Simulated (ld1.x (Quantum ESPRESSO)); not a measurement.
Pseudopotential generation for cadmium (Cd): TM semilocal, PBE, scalar-relativistic.

The input file (ld1.x (Quantum ESPRESSO) 7.5):

```
&input
   title='Cd', zed=48., rel=1, dft='PBE', iswitch=3,
   config='[Kr] 4d10 4f-2 5s1.5 5p0.5',
   nld=4, rlderiv=1.75, eminld=-10.0, emaxld=5.0, deld=0.04
 /
 &inputp
   pseudotype=1, tm=.true., lloc=2,
   nlcc=.true., new_core_ps=.true., rcore=0.90,
   file_pseudopw='Cd.pp', file_wfcaegen='ae.wfc', file_wfcncgen='nc.wfc'
 /
4
4S  1  0   2.00   0.00  1.35  1.35  0.0
4P  2  1   6.00   0.00  1.10  1.10  0.0
4F  4  3  -2.00   0.45  1.35  1.35  0.0
4D  3  2  10.00   0.00  1.60  1.60  0.0
 &test
   configts(1)='4s2 4p6 4d10 5s1.5 5p0.5'
 /
```

Command:

```bash
ld1.x < Cd.in > Cd.out
```

Resulting log (shortened: banner, matrices, multipoles, cross overlaps and the repeated all-electron block are left out):

```
Program LD1 v.7.5
     --------------------------- All-electron run ----------------------------

     Cd
     scalar relativistic calculation

     atomic number is 48.00
     dft =PBE   lsd =0 sic =0 latt =0  beta=0.20 tr2=1.0E-14
     Exchange-correlation= PBE
                           (   1   4   3   4   0   0   0)
     mesh =1239 r(mesh) =  99.86297 a.u. xmin = -7.00 dx = 0.01250
     1 Ry =  13.60569312 eV, c = 137.03599908

     n l     nl                  e(Ry)          e(Ha)          e(eV)
     1 0     1S 1( 2.00)     -1949.6847      -974.8424    -26526.8120
     2 0     2S 1( 2.00)      -289.5160      -144.7580     -3939.0661
     2 1     2P 1( 6.00)      -259.7825      -129.8913     -3534.5210
     3 0     3S 1( 2.00)       -54.0211       -27.0105      -734.9940
     3 1     3P 1( 6.00)       -44.2679       -22.1339      -602.2948
     4 0     4S 1( 2.00)        -7.8616        -3.9308      -106.9631
     4 1     4P 1( 6.00)        -4.9991        -2.4996       -68.0168
     3 2     3D 1(10.00)       -29.0069       -14.5035      -394.6596
     4 2     4D 1(10.00)        -0.9375        -0.4687       -12.7549
     5 0     5S 1( 1.50)        -0.4661        -0.2331        -6.3417
     5 1     5P 1( 0.50)        -0.1228        -0.0614        -1.6714

     final scf error:  8.7E-15 reached in  26 iterations

     Etot =  -11189.145746 Ry,   -5594.572873 Ha, -152236.083327 eV

     Ekin =   11643.306987 Ry,    5821.653493 Ha,  158415.261801 eV
     Encl =  -27050.374906 Ry,  -13525.187453 Ha, -368039.099835 eV
     Eh   =    4526.450258 Ry,    2263.225129 Ha,   61585.493147 eV
     Exc  =    -308.528085 Ry,    -154.264042 Ha,   -4197.738440 eV

     normalization and overlap integrals

     s(1S/1S) =  1.000000  <r> =   0.0304  <r2> =    0.0012  r(max) =   0.0196
     s(2S/2S) =  1.000000  <r> =   0.1317  <r2> =    0.0204  r(max) =   0.1112
     s(2P/2P) =  1.000000  <r> =   0.1149  <r2> =    0.0161  r(max) =   0.0888
     s(3S/3S) =  1.000000  <r> =   0.3583  <r2> =    0.1468  r(max) =   0.3259
     s(3P/3P) =  1.000000  <r> =   0.3571  <r2> =    0.1480  r(max) =   0.3178
     s(4S/4S) =  1.000000  <r> =   0.8792  <r2> =    0.8758  r(max) =   0.7916
     s(4P/4P) =  1.000000  <r> =   0.9602  <r2> =    1.0566  r(max) =   0.8427
     s(3D/3D) =  1.000000  <r> =   0.3347  <r2> =    0.1333  r(max) =   0.2668
     s(4D/4D) =  1.000000  <r> =   1.2844  <r2> =    2.0118  r(max) =   0.9790
     s(5S/5S) =  1.000000  <r> =   2.8513  <r2> =    9.4139  r(max) =   2.3194
     s(5P/5P) =  1.000000  <r> =   4.3928  <r2> =   23.2750  r(max) =   3.2505

     ------------------------ End of All-electron run ------------------------

     --------------------- Generating NC pseudopotential ---------------------

      Generating local pot.: lloc=2, matching radius rcloc =   1.6000

      Computing core charge for nlcc:

       r > 0.91 : true rho core
      Core charge pseudized with two Bessel functions
      Integrated core pseudo-charge :   4.91

      Wfc   4S  rcut= 1.355  Using Troullier-Martins method

      Wfc   4P  rcut= 1.109  Using Troullier-Martins method

      Wfc   4F  rcut= 1.355  Using Troullier-Martins method

     ------------------- End of pseudopotential generation -------------------

     Computing logarithmic derivative in   1.75079
     Computing logarithmic derivative in   1.75079
     Computing the partial wave expansion
     R is outside the sphere for l=    0 j= 0.00
     R is outside the sphere for l=    1 j= 0.00
       no projector for channel:   2
     R is outside the sphere for l=    3 j= 0.00

     ---------------------- Testing the pseudopotential ----------------------

     Cd
     scalar relativistic calculation

     atomic number is 48.00   valence charge is 20.00
     dft =PBE   lsd =0 sic =0 latt =0  beta=0.20 tr2=1.0E-14
     mesh =1239 r(mesh) =  99.86297 xmin = -7.00 dx = 0.01250

     n l     nl             e AE (Ry)        e PS (Ry)    De AE-PS (Ry)
     1 0     4S   1( 2.00)       -7.86164       -7.86164       -0.00000
     2 1     4P   1( 6.00)       -4.99914       -4.99922        0.00008
     3 2     4D   1(10.00)       -0.93746       -0.93747        0.00001
     2 0     5S   1( 1.50)       -0.46611       -0.57582        0.10971  !
     3 1     5P   1( 0.50)       -0.12284       -0.12462        0.00178

     eps = 5.7E-15  iter = 13

     Etot =  -11189.145746 Ry,   -5594.572873 Ha, -152236.083327 eV
     Etotps =  -345.442078 Ry,    -172.721039 Ha,   -4699.978911 eV

     Ekin =     122.595295 Ry,      61.297647 Ha,    1667.993956 eV
     Encl =    -735.905146 Ry,    -367.952573 Ha,  -10012.499586 eV
     Ehrt =     290.747894 Ry,     145.373947 Ha,    3955.826626 eV
     Ecxc =     -40.429778 Ry,     -20.214889 Ha,    -550.075159 eV
     (Ecc =      -6.924414 Ry,      -3.462207 Ha,     -94.211455 eV)
     Epseu=      17.549657 Ry,       8.774829 Ha,     238.775252 eV

     ---------------------- End of pseudopotential test ----------------------
```

The potential misses its own reference levels by up to 1.5 eV, so it is not fit for use. ld1.x takes every shell without a wave as core, so the model core holds the 5p, 5s electrons as well and exchange and correlation see them twice. This cancels in the reference configuration, but the file is broken for other ones, and its errors say nothing about a proper core correction.

Generation and configuration tests took about 2.8 s on one core of a shared server CPU.
